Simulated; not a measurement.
Values are calculated unless marked as measured or tabulated.
Ionisation ladder of samarium, from Sm XLV to Sm LXII. Each ion is in the ground configuration listed by NIST, and IE = E(next ion) - E(this ion), with E = 0 for the bare nucleus. Code: a radial shooting solver on a logarithmic mesh with Libxc functionals. Model: scalar-relativistic Kohn-Sham, r2SCAN, spin-polarised, spherical densities, finite nucleus; open shells are filled with parallel spins first (spin-orbit coupling, left out, can overturn this in heavy ions); meta-GGA in the generalised Kohn-Sham scheme; Fermi nuclear charge, rms radius 5.0819 fm.

species    configuration  IE, Delta-SCF (eV)  <r> HOMO (bohr)  IE, NIST (eV)    kind  error (eV)
Sm XLV              [Ar]              3723.1            0.230           3669  theory       +54.1
Sm XLVI     [Ne] 3s2 3p5              3816.5            0.229           3766  theory       +50.5
Sm XLVII    [Ne] 3s2 3p4              3907.8            0.228           3873  theory       +34.8
Sm XLVIII   [Ne] 3s2 3p3              4040.1            0.226           3971  theory       +69.1
Sm XLIX     [Ne] 3s2 3p2              4136.1            0.225           4227  theory       -90.9
Sm L        [Ne] 3s2 3p1              4230.0            0.224           4337  theory      -107.0
Sm LI           [Ne] 3s2              4554.8            0.229           4548  theory        +6.8
Sm LII          [Ne] 3s1              4661.0            0.228           4655  theory        +6.0
Sm LIII             [Ne]             10709.2           0.0836          10494  theory      +215.2
Sm LIV      [He] 2s2 2p5             10967.8           0.0831          10762  theory      +205.8
Sm LV       [He] 2s2 2p4             11219.0           0.0826          11060  theory      +159.0
Sm LVI      [He] 2s2 2p3             11595.9           0.0817          11337  theory      +258.9
Sm LVII     [He] 2s2 2p2             11863.6           0.0812          12264  theory      -400.4
Sm LVIII    [He] 2s2 2p1             12123.6           0.0807          12588  theory      -464.4
Sm LIX          [He] 2s2             13011.9           0.0923          12992  theory       +19.9
Sm LX           [He] 2s1             13279.8           0.0918        13262.9  theory       +16.9
Sm LXI              [He]               54149           0.0226        53986.1  theory      +162.7
Sm LXII              1s1               55290           0.0225        55214.3  theory       +75.5

Reference values: NIST Atomic Spectra Database (exp. = measured, semi-emp. = semi-empirical, theory = theoretical value adopted there). The ionisation energy per charge of the ion left behind rises most, in proportion, at Sm LXI ([He]), from 221.33 to 887.69 eV. Open shells are spherical and high-spin; term and fine-structure splittings are not resolved. Spin-orbit splitting is averaged out at the scalar-relativistic level.

Time and hardware: 18 timed runs behind this took 0.02 to 0.11 s of wall time each (median 0.07 s), on one thread (processor not recorded).
